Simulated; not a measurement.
The gradient vanishes at this geometry of MgHCl.

```xyz
3

Mg     0.1705     0.0000    -0.0097
H      1.8494     0.0000    -0.1035
Cl    -2.0199     0.0000     0.1132
```
Charge 0, spin multiplicity 1.

Q: A frequency calculation with frozen-core CCSD(T)/def2-TZVP, restricted follows. What does it show?

A: Minimum. Modes (cm⁻¹): 318, 318, 478, 1671. Frozen core orbitals: 6, fewer than the noble-gas cores hold.
